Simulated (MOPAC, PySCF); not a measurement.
C2H6Cl2GeO2, SMILES `[Cl][Ge]([O]C)([Cl])[O]C` (C–O–Ge–Cl torsion 58°, Cl–Ge–O–C torsion 58°), neutral singlet in the gas phase. 

Cartesian coordinates (Å):
SMILES: [O](C)[Ge]([O]C)([Cl])[Cl]
```xyz
13

C      2.1301     1.0412    -0.1774
O      0.7946     0.7248    -0.4988
Ge     0.1581    -0.8880    -0.2708
Cl     0.3781    -1.4213     1.7962
Cl     1.1947    -2.3038    -1.4722
O     -1.5174    -0.8994    -0.7427
C     -2.4526    -0.0819    -0.0692
H      2.2754     2.1140    -0.3698
H      2.3552     0.8435     0.8851
H      2.8451     0.4760    -0.8005
H     -3.4448    -0.3017    -0.4888
H     -2.4786    -0.2937     1.0138
H     -2.2380     0.9902    -0.2157
```
Charge 0, spin multiplicity 1.

All levels are single points at this geometry (PBE0-D3(BJ)/def2-SVP); Pople sets use spherical d functions. Orbital energies aren't observables, and empty levels follow the basis.

```json
[
 {"level": "M06-2X/def2-TZVP in PySCF", "HOMO (eV)": "-10.26", "LUMO (eV)": "0.21", "gap (eV)": "10.47", "dipole (D)": "1.73", "vertical IE, Delta-SCF (eV)": "11.04"},
 {"level": "B3LYP/6-311+G** (LANL2DZ on Ge) in PySCF", "HOMO (eV)": "-8.50", "LUMO (eV)": "-1.63", "gap (eV)": "6.87", "dipole (D)": "1.94", "vertical IE, Delta-SCF (eV)": "–"},
 {"level": "B3LYP/6-31G* in PySCF", "HOMO (eV)": "-8.23", "LUMO (eV)": "-1.32", "gap (eV)": "6.91", "dipole (D)": "2.01", "vertical IE, Delta-SCF (eV)": "10.31"},
 {"level": "B3LYP/LANL2DZ in PySCF", "HOMO (eV)": "-8.44", "LUMO (eV)": "-1.73", "gap (eV)": "6.71", "dipole (D)": "2.58", "vertical IE, Delta-SCF (eV)": "–"},
 {"level": "M06-2X/6-31G* in PySCF", "HOMO (eV)": "-10.17", "LUMO (eV)": "0.31", "gap (eV)": "10.48", "dipole (D)": "2.04", "vertical IE, Delta-SCF (eV)": "–"},
 {"level": "SVWN5/6-31G* in PySCF", "HOMO (eV)": "-6.95", "LUMO (eV)": "-2.32", "gap (eV)": "4.63", "dipole (D)": "2.05", "vertical IE, Delta-SCF (eV)": "–"},
 {"level": "HF/3-21G in PySCF", "HOMO (eV)": "-12.70", "LUMO (eV)": "2.55", "gap (eV)": "15.25", "dipole (D)": "2.99", "vertical IE, Delta-SCF (eV)": "–"},
 {"level": "PM3 in MOPAC", "HOMO (eV)": "-10.73", "LUMO (eV)": "-1.11", "gap (eV)": "9.62", "dipole (D)": "1.75", "vertical IE, Delta-SCF (eV)": "–"},
 {"level": "PM7 in MOPAC", "HOMO (eV)": "-10.61", "LUMO (eV)": "-1.81", "gap (eV)": "8.79", "dipole (D)": "1.95", "vertical IE, Delta-SCF (eV)": "–"}
]
```
